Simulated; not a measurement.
All-electron atom: Ac in [Rn] 6d0.5 7s1.5 7p1 (fractional occupations, a model configuration). All-electron calculation, scalar-relativistic Kohn-Sham, PBEsol, spin-polarised, spherical densities, finite nucleus; open shells are filled with parallel spins first (spin-orbit coupling, left out, can overturn this in heavy ions); Fermi nuclear charge, rms radius 5.6697 fm. Program: a radial shooting solver on a logarithmic mesh with Libxc functionals.

Radial electron density D(r) = 4 pi r^2 rho(r):

```
   r/bohr * D(r) (the largest magnitude, 172, reaches the edge; | marks zero)
0.0007831 |   *
 0.001096 |      *
 0.001521 |         *
 0.002129 |              *
 0.002955 |                     *
 0.004135 |                            *
  0.00574 |                                   *
 0.008033 |                                       *
  0.01115 |                                       *
   0.0156 |                                   *
  0.02166 |                                    *
  0.03031 |                                             *
  0.04208 |                                                      *
  0.05841 |                                                 *
  0.08174 |                                           *
   0.1135 |                                                   *
   0.1588 |                                           *
   0.2204 |                              *
   0.3084 |                                    *
   0.4282 |                       *
   0.5992 |           *
   0.8318 |        *
    1.164 |    *
    1.616 |  *
    2.261 |*
    3.139 *
    4.357 *
    6.097 *
    8.464 *
    11.84 *
    16.44 *
```

D(r) has 4 maxima, at r = 0.00913, 0.0445, 0.124, 0.308 bohr, and minima at 0.0182, 0.0785, 0.220 bohr, inside which lie 1.85, 10.89, 30.13 electrons.

The calculation behind this took 0.43 s on one thread (processor not recorded).
